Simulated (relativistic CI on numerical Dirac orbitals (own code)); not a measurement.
**Line list: Electric-dipole lines, Rg79+**

Computed by Dirac-Coulomb-Breit CI, orbitals from a KLI potential per configuration, model QED, unscaled Slater integrals (own radial code, finite nucleus).

Configurations in the expansion (outside the closed core [Ar] 3d10): 4s²4p², 4s²4p4d, 4s4p³, 4s²4d², 4s²4p4f, 4p⁴, 4s4p²4d, 4s²4f², 4s4p²4f, 4s²4d4f, 4p²4d², 4s4p4d², 4p²4f², 4p³4d, 4s4p4d4f, 4p³4f. Levels of other configurations are missing.

```tsv
λ vac (nm)	Lower	Upper	A (s⁻¹)	gf	Branching (%)
1.0025	4s²4p4d ³F°2 [6]	4s²4d² ³F2 [54]	3.67e+13	2.76e+00	43.9
1.0095	4s4p²4d ³D1 [10]	4s4p4d² ³D°1 [88]	5.44e+13	2.49e+00	98.1
1.0099	4s4p²4d ³D3 [12]	4s4p4d² ³F°4 [125]	2.13e+13	2.93e+00	75.3
1.0114	4s4p²4d ³D2 [11]	4s4p4d² ³D°2 [89]	6.14e+13	4.71e+00	88.3
1.0124	4s²4p² ³P0 [1]	4s²4p4d ³D°1 [7]	5.58e+13	2.57e+00	99.9
1.0142	4s²4p² ³P1 [2]	4s²4p4d ³P°1 [33]	3.71e+13	1.72e+00	87.8
1.0161	4s4p³ ¹P°1 [5]	4s4p²4d ³F2 [52]	3.03e+13	2.35e+00	44.5
1.0171	4s4p³ ³P°2 [4]	4s4p²4d ³F3 [50]	1.94e+13	2.11e+00	54.4
1.0171	4s²4p² ³P1 [2]	4s²4p4d ³D°2 [30]	1.98e+13	1.54e+00	39.3
1.0172	4s²4p4f ³G4 [17]	4s²4d4f ³H°5 [163]	3.84e+13	6.56e+00	98.2
1.0177	4s4p³ ¹P°1 [5]	4s4p²4d ³D1 [51]	5.34e+13	2.49e+00	76.2
1.0180	4s4p³ ³P°2 [4]	4s4p²4d ³D2 [48]	4.25e+13	3.30e+00	93.0
1.0215	4s²4p² ¹D2 [3]	4s²4p4d ³F°3 [31]	3.17e+13	3.47e+00	99.9
1.0225	4s4p³ ³P°2 [4]	4s4p²4d ¹F3 [46]	1.80e+13	1.97e+00	53.0
1.0229	4s²4p² ¹D2 [3]	4s²4p4d ³D°2 [30]	3.06e+13	2.40e+00	60.7
1.0243	4s²4p4f ³G3 [14]	4s²4d4f ³H°4 [151]	4.19e+13	5.93e+00	99.2
1.0249	4s4p²4f ³F°3 [21]	4s4p4d4f ³G4 [200]	4.62e+13	6.55e+00	97.7
1.0287	4s4p²4f ³F°2 [20]	4s4p4d4f ³G3 [197]	3.91e+13	4.34e+00	95.1
1.0311	4s²4p4d ³F°3 [9]	4s²4d² ¹G4 [77]	2.45e+13	3.52e+00	99.4
1.0332	4s²4p4d ³D°1 [7]	4s²4d² ³F2 [54]	4.67e+13	3.74e+00	55.9
1.0907	4s²4p4d ³F°2 [6]	4s4p²4d ³F3 [50]	1.60e+13	2.00e+00	45.0
1.0917	4s²4p4f ³G4 [17]	4s4p²4f ³F°3 [150]	2.81e+13	3.51e+00	96.3
1.0959	4s²4p² ¹D2 [3]	4s4p³ ¹D°2 [28]	2.93e+13	2.64e+00	98.8
1.0969	4s²4p4d ³F°2 [6]	4s4p²4d ¹F3 [46]	1.58e+13	2.00e+00	46.6
1.0978	4s²4p4f ³D3 [16]	4s4p²4f ³G°4 [148]	2.22e+13	3.61e+00	70.5
1.1009	4s²4p4f ³G4 [17]	4s4p²4f ³G°5 [146]	1.92e+13	3.83e+00	95.7
1.1010	4s²4p4d ³D°1 [7]	4s4p²4d ³F2 [52]	3.06e+13	2.78e+00	44.9
1.1077	4s²4p4d ³F°3 [9]	4s4p²4d ³F4 [65]	1.41e+13	2.33e+00	85.7
1.1088	4s²4p4d ³P°2 [8]	4s4p²4d ³D3 [64]	2.59e+13	3.35e+00	92.6
2.6514	4s²4p² ¹D2 [3]	4s²4p4d ³F°3 [9]	2.03e+12	1.50e+00	100.0
```

Terms are leading LS components. Brackets give the number of a level in order of energy, since labels repeat. The list gives strong lines, with weight on those to low levels, without lines whose two gauges differ by over a factor of 2.5, among the lowest 200 of 878 levels, so that lines to higher ones, which can be the strongest, are missing. Levels whose partners in the same complex of configurations lie outside the list can be far off, and so can their lines. Rates are taken at the computed energies, electric ones in the length gauge.

At this charge energies of transitions that change n are usually good to better than 1 %, and those within a shell (Δn = 0) to a few per cent.

(1) From the table, what is the radiative lifetime of 4s²4d² ³F2?

## Answers

(1) The listed rates from this level add up to about 8.34e+13 s⁻¹, 100 % of its decay; with all channels τ = 1.20e-14 s.

LS names give the leading component of a level, which can be under half, so a name can repeat, a term be missing and a line seem to break the LS rules.

Timing: the calculation behind this needed 0.65 s (wall time) on one thread (processor not recorded).
